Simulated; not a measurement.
All-electron atom: Hg in [Hg] (the NIST ground configuration). Calculated with a radial shooting solver on a logarithmic mesh with Libxc functionals: non-relativistic Kohn-Sham, r2SCAN, spin-polarised, spherical densities, point nucleus; meta-GGA in the generalised Kohn-Sham scheme; relativity is left out, which matters for an element this heavy.

Normalised radial functions P(r) = r R(r), r in bohr:

r,5p,5d,6s
0.001349,0.0019,0.0000,0.0170
0.001583,0.0025,0.0000,0.0196
0.001843,0.0034,0.0000,0.0223
0.002146,0.0046,0.0000,0.0253
0.002498,0.0061,0.0001,0.0286
0.002932,0.0083,0.0001,0.0323
0.003413,0.0110,0.0002,0.0361
0.003973,0.0146,0.0002,0.0400
0.004625,0.0192,0.0004,0.0439
0.005428,0.0256,0.0006,0.0479
0.006319,0.0335,0.0009,0.0513
0.007356,0.0435,0.0014,0.0540
0.008564,0.0561,0.0021,0.0556
0.01005,0.0727,0.0033,0.0556
0.0117,0.0920,0.0050,0.0535
0.01362,0.1150,0.0075,0.0487
0.01586,0.1417,0.0112,0.0408
0.01861,0.1733,0.0169,0.0284
0.02166,0.2054,0.0246,0.0128
0.02522,0.2374,0.0353,-0.0063
0.02936,0.2657,0.0501,-0.0280
0.03445,0.2864,0.0709,-0.0515
0.04011,0.2908,0.0967,-0.0718
0.04669,0.2733,0.1286,-0.0861
0.05436,0.2273,0.1663,-0.0904
0.06379,0.1434,0.2100,-0.0800
0.07426,0.0311,0.2513,-0.0536
0.08645,-0.1039,0.2857,-0.0122
0.1006,-0.2428,0.3043,0.0385
0.1181,-0.3616,0.2951,0.0903
0.1375,-0.4133,0.2486,0.1232
0.1601,-0.3749,0.1593,0.1259
0.1863,-0.2337,0.0296,0.0902
0.2187,0.0086,-0.1349,0.0148
0.2546,0.2761,-0.2900,-0.0746
0.2963,0.5031,-0.4082,-0.1517
0.345,0.6096,-0.4539,-0.1854
0.4049,0.5326,-0.3970,-0.1518
0.4713,0.2759,-0.2398,-0.0557
0.5487,-0.1059,-0.0031,0.0768
0.6388,-0.5225,0.2740,0.2038
0.7496,-0.8908,0.5570,0.2837
0.8727,-1.0939,0.7685,0.2764
1.016,-1.1258,0.8930,0.1825
1.183,-1.0092,0.9220,0.0206
1.388,-0.7897,0.8630,-0.1837
1.616,-0.5569,0.7481,-0.3690
1.881,-0.3509,0.6056,-0.5152
2.19,-0.1966,0.4601,-0.6056
2.57,-0.0935,0.3222,-0.6348
2.992,-0.0403,0.2154,-0.6046
3.483,-0.0151,0.1348,-0.5301
4.054,-0.0048,0.0784,-0.4279
4.758,-0.0012,0.0405,-0.3107
5.539,-0.0003,0.0196,-0.2079
6.448,0.0000,0.0085,-0.1251
7.507,0.0000,0.0033,-0.0670
8.809,0.0000,0.0010,-0.0302
10.26,0.0000,0.0003,-0.0123

5p: eigenvalue -63.215 eV, 3 radial nodes at r = 0.0770, 0.218, 0.528 bohr, <r> = 1.09 bohr, 90 % of the charge inside 1.58 bohr. 5d: eigenvalue -12.605 eV, 2 radial nodes at r = 0.192, 0.550 bohr, <r> = 1.45 bohr, 90 % of the charge inside 2.25 bohr. 6s: eigenvalue -5.464 eV, 5 radial nodes at r = 0.0241, 0.0898, 0.224, 0.504, 1.20 bohr, <r> = 3.10 bohr, 90 % of the charge inside 4.66 bohr.

The run behind this took 0.2 s of wall time on one thread (processor not recorded).
